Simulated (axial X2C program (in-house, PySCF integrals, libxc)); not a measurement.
## Spin–orbit effects down a group: molecules with Ti, PBE0

Computed with an in-house all-electron X2C program for linear molecules (integrals from PySCF), spin-free (one-electron X2C) or two-component (2c: spin–orbit coupling with atomic mean-field Coulomb and Gaunt terms, which also bring small scalar terms), in Dyall basis sets with cores contracted in-house; open shells are unrestricted.

Basis sets: At dyall-cv3z, Br dyall-cv3z, Cl dyall-av3z, F dyall-av3z, I dyall-cv3z, Ti dyall-cv3z.

```csv
molecule,spin-free state,Re (Å),ωe (cm⁻¹),De (eV),2c state,Re 2c (Å),ωe 2c (cm⁻¹),De 2c (eV)
TiF,"M_S = 3/2, Λ = 0",1.773,709.4,6.13,Ω = 3/2,1.773,709.3,n/a
TiCl,"M_S = 3/2, Λ = 3",2.253,410.4,4.61,Ω = 3/2,2.253,410.4,n/a
TiBr,"M_S = 3/2, Λ = 3",2.400,310.4,4.09,Ω = 3/2,2.401,310.4,n/a
TiI,"M_S = 3/2, Λ = 3",2.618,256.5,3.48,Ω = 3/2,2.619,256.0,n/a
TiAt,"M_S = 3/2, Λ = 3",2.702,230.5,3.16,Ω = 3/2,2.715,223.5,n/a
```

Each entry is the lowest single determinant of a limited PBE0 search at one distance. De goes to single-determinant-based atoms at the same level (for ions the charge split of lowest energy) and is withheld (n/a) where an atom does not fit its ground term or J level. Main or longest-lived isotopes. One determinant is a doubtful description, or other states lie close, for TiF, TiCl, TiBr, TiI, TiAt; these need not be ground states, and all values refer to the states named. With several unpaired electrons the Ω given is that of one determinant, not necessarily of the lowest component. The functionals have no current term, which raises determinants with orbital currents.

Run times: 10 timed runs behind this (inputs of 2 atoms) took 6 to 15 s of wall time each (median 7.3 s), on one thread of Arm Neoverse V1 or Intel Xeon at 2.3 GHz. The hosts were shared with other jobs, which can slow a run.
